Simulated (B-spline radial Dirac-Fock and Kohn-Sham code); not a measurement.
**Ionisation of each subshell: Mn⁷⁺**

System: the Mn⁷⁺ ion, configuration 1s2 2s2 2p6 3s2 3p6, inside a Watson sphere of charge -7 and radius 2.4 Å (a model of the Madelung potential; inside it an electron's potential energy is raised by 42.0 eV); nuclear rms radius 3.7057 fm (A = 55).

The run's input, task.json:

```json
{"items": [{
  "Z": 25,
  "q": 7,
  "cfg": [[1, 0, 2], [2, 0, 2], [2, 1, 6], [3, 0, 2], [3, 1, 6]],
  "A": 55,
  "rrms": 3.7057,
  "watson": [-7, 2.4],
  "do": ["binding"]
}]}
```

Launch: `python xray_run.py task.json out`

Method: Dirac-Fock (average of configuration) total-energy differences with a finite nucleus, the Breit interaction including its frequency dependence, and self-energy and vacuum-polarisation corrections. Computed with a radial finite-basis atomic code. Electron correlation is not included. Energies are counted from the vacuum level.

All terms are in eV, carry their sign (relaxation lowers the binding energy) and add up to the binding energy; ⟨r⟩ is the mean radius of the orbital in the initial state.

| subshell | −ε (Koopmans) | relaxation | Breit | QED | binding energy | ⟨r⟩ (bohr) |
| --- | --- | --- | --- | --- | --- | --- |
| K | 6704.4 | -30.73 | -6.90 | -3.14 | 6663.6 | 0.061 |
| L1 | 911.0 | -8.41 | -0.45 | -0.31 | 901.8 | 0.277 |
| L2 | 791.2 | -9.88 | -0.76 | 0.05 | 780.6 | 0.244 |
| L3 | 780.5 | -9.72 | -0.48 | 0.02 | 770.4 | 0.247 |
| M1 | 194.8 | -1.04 | -0.06 | -0.05 | 193.6 | 0.793 |
| M2 | 154.9 | -1.08 | -0.10 | 0.01 | 153.8 | 0.811 |
| M3 | 153.3 | -1.05 | -0.05 | 0.00 | 152.2 | 0.817 |

For the deepest level, K (1s), the Breit terms make up -0.104 % of the binding energy, QED -0.047 % and orbital relaxation -0.461 %.

Spin-orbit splittings: 2p 10.19 eV, 3p 1.57 eV.
